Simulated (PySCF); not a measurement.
# A survey of ¹⁹F NMR shifts

[PySCF 2.14.0 with density-fitted response routines: structure optimised with GFN2-xTB; shieldings: GIAO PBE0/pcSseg-1; gas phase; a single conformation; non-relativistic; averaged over atoms made equivalent by symmetry, fast rotation or ring inversion]

Shieldings were converted by a linear fit to measured shifts: ¹⁹F (scatter 6.0 ppm rms, 7.0 ppm with the 5 outliers that the fit left out vs CFCl3, solution or neat liquid, with a term for F on sp3 carbon). Occasional misses reach two or three times the rms, and more in compound classes unlike the fitted ones.

Q: Give the ¹⁹F shifts of `FC/C=C/CCC(F)(F)F`, `COC(F)(F)C(F)(F)C(F)(F)F`, `O=C(c1ccccc1)C(F)(F)F`, `C=C[SiH2][C@](C)(Cl)C(F)(F)F`.

A: 
```tsv
compound	environment	δ (ppm)
[F:1][CH2:2]/[CH:3]=[CH:4]/[CH2:5][CH2:6][C:7]([F:8])([F:9])[F:10]	F8/9/10: fluorine of a CF3 group (×3)	-71.6
[F:1][CH2:2]/[CH:3]=[CH:4]/[CH2:5][CH2:6][C:7]([F:8])([F:9])[F:10]	F1: fluorine on an sp3 carbon	-228.6
[CH3:1][O:2][C:3]([F:4])([F:5])[C:6]([F:7])([F:8])[C:9]([F:10])([F:11])[F:12]	F10/11/12: fluorine of a CF3 group (×3)	-79.2
[CH3:1][O:2][C:3]([F:4])([F:5])[C:6]([F:7])([F:8])[C:9]([F:10])([F:11])[F:12]	F4/5: fluorine of a CF2 group (×2)	-91.4
[CH3:1][O:2][C:3]([F:4])([F:5])[C:6]([F:7])([F:8])[C:9]([F:10])([F:11])[F:12]	F7/8: fluorine of a CF2 group (×2)	-127.8
O=C(c1ccccc1)C(F)(F)F	fluorine of a CF3 group (×3)	-68.2
C=C[SiH2][C@](C)(Cl)C(F)(F)F	fluorine of a CF3 group (×3)	-72.6
```

Q: Order these by ¹⁹F shift, lowest first.
A. CO/C(C)=C(\OC)C(=O)F
B. C=C[C@@]1(F)C[C@@H]1C(=O)Cl
C. C/C([SiH3])=C(/Cl)CC(F)(F)F

A: B (-190.0 ppm, fluorine on an sp3 carbon), C (-66.0 ppm, fluorine of a CF3 group), A (12.0 ppm, fluorine bonded to C).

Cost: 7 timed runs behind this (PBE0/pcSseg-1 NMR shielding; inputs of 15 to 19 atoms) needed 30 to 83 s of wall time each (median 45 s), on one thread of various Arm Neoverse processors (where recorded). Some hosts were shared with other jobs, which can slow a run.
